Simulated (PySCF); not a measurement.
Molecule: SMILES O(C)[C@H]1CCCOC1, C$_{6}$H$_{12}$O$_{2}$.

Geometry (Å), atoms numbered from 1 in this order:
```xyz
20

C    -2.7989    0.5709   -0.3080
O    -1.5324    1.1712   -0.2043
C    -0.5005    0.3067    0.2262
C    -0.0007   -0.6343   -0.8794
C     1.2405   -1.3746   -0.3874
C     2.2834   -0.3646    0.0883
O     1.7736    0.4610    1.1115
C     0.6607    1.2030    0.6825
H    -2.8325   -0.1881   -1.0974
H    -3.4934    1.3717   -0.5548
H    -3.0971    0.1090    0.6414
H    -0.8462   -0.2935    1.0844
H    -0.7793   -1.3470   -1.1576
H     0.2426   -0.0330   -1.7587
H     0.9707   -2.0230    0.4486
H     1.6598   -1.9906   -1.1836
H     2.6143    0.2536   -0.7611
H     3.1504   -0.8685    0.5199
H     0.3497    1.8146    1.5307
H     0.9303    1.8662   -0.1530
```

Frames of a GFN2-xTB Langevin trajectory at 200 K; GIAO PBE0/pcSseg-1 shieldings in PySCF 2.14, gas phase, non-relativistic; equivalent atoms averaged within each frame.

Scale: 13C (σ = 186.93 ppm) and 1H (σ = 31.72 ppm) against TMS; 17O (σ = 336.08 ppm) vs H2O (reference shieldings calculated alike). The references are static minima.

How do the shifts (ppm) fluctuate along the trajectory?

Answers


```
         time (fs)    C3    C8    C6    C1    C4    C5    O7    O2   H19   H18
               250  85.8  76.0  66.7  60.8  35.1  28.7  50.9  46.5  4.50  3.95
               425  83.1  76.5  74.4  61.8  35.2  28.9  56.1  41.0  4.29  3.90
               625  87.3  74.7  68.5  59.8  26.4  30.3  58.9  35.8  3.75  3.93
               800  81.9  75.3  67.2  61.3  33.6  28.3  40.5  45.0  3.49  3.78
              1000  81.5  75.6  69.3  60.2  32.2  26.1  40.8  49.0  4.25  4.18
    mean of frames  83.9  75.6  69.2  60.8  32.5  28.5  49.4  43.5  4.06  3.95
standard deviation   2.5   0.7   3.1   0.8   3.6   1.5   8.5   5.2  0.42  0.15
```

5 frames give an uncertainty of the mean of about the standard deviation over 2.2 at best, since frames this close in time may not be independent; classical motion lacks zero-point vibration, and the reference would need the same averaging.

Run times: 5 timed runs behind this (PBE0/pcSseg-1 NMR shielding; inputs of 20 atoms) took 20 s of wall time each, on one thread of Intel Xeon 6975P-C. The hosts were shared with other jobs, which can slow a run.
